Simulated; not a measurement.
Question: The copernicium ion Cn26+, 86 electrons, occupied as [Xe] 4f14 5d(3/2: 4, 5/2: 5) 5f(5/2: 6, 7/2: 1) 6s2 (not the ground configuration). Method: Dirac Kohn-Sham, relativistic LDA (MacDonald-Vosko exchange, VWN5 correlation), spin-unpolarised, spherical densities, finite nucleus; Fermi nuclear charge, rms radius 6.07 fm (estimated from 0.836 A^(1/3) + 0.57 fm); computed with a radial shooting solver on a logarithmic mesh with Libxc functionals. Some entries of the table are withheld. Estimate them.

orbital,occ.,eigenvalue (eV),<r^2> (bohr^2),r(max) (bohr)
1s1/2,2,-190270.7,0.0001428,0.005328
2s1/2,2,-39202.49,0.002026,0.03488
2p1/2,2,-38228.64,0.001305,0.02277
2p3/2,4,-27606.10,0.002450,0.03472
3s1/2,2,-11000.17,0.01337,0.1003
3p1/2,2,-10521.87,0.01165,0.09117
3p3/2,4,-7948.494,0.01759,0.1143
3d3/2,4,-7198.820,0.01285,0.08627
3d5/2,6,-6754.839,0.01435,0.09194
4s1/2,2,-3606.699,0.05988,0.2218
4p1/2,2,(1),0.05796,0.2159
4p3/2,4,(2),0.08169,0.2581
4d3/2,4,-2268.590,0.07721,0.2437
4d5/2,6,-2147.983,0.08390,0.2545
4f5/2,6,-1666.612,0.07129,0.2073
4f7/2,8,-1630.751,0.07419,0.2119
5s1/2,2,-1398.201,0.2249,0.4388
5p1/2,2,-1291.676,0.2315,0.4418
5p3/2,4,-1068.268,0.3145,0.5173
5d3/2,4,-909.7449,0.3409,0.5298
5d5/2,5,-875.5709,0.3659,0.5498
6s1/2,2,-692.3615,0.7300,0.8114
5f5/2,6,(3),0.4215,0.5704
5f7/2,1,(4),0.4340,0.5797

Answer: 
(1) 4p1/2 eigenvalue (eV): -3371.904
(2) 4p3/2 eigenvalue (eV): -2634.229
(3) 5f5/2 eigenvalue (eV): -681.3659
(4) 5f7/2 eigenvalue (eV): -672.6794

The run behind this took 0.35 s (wall time) on one thread (processor not recorded).
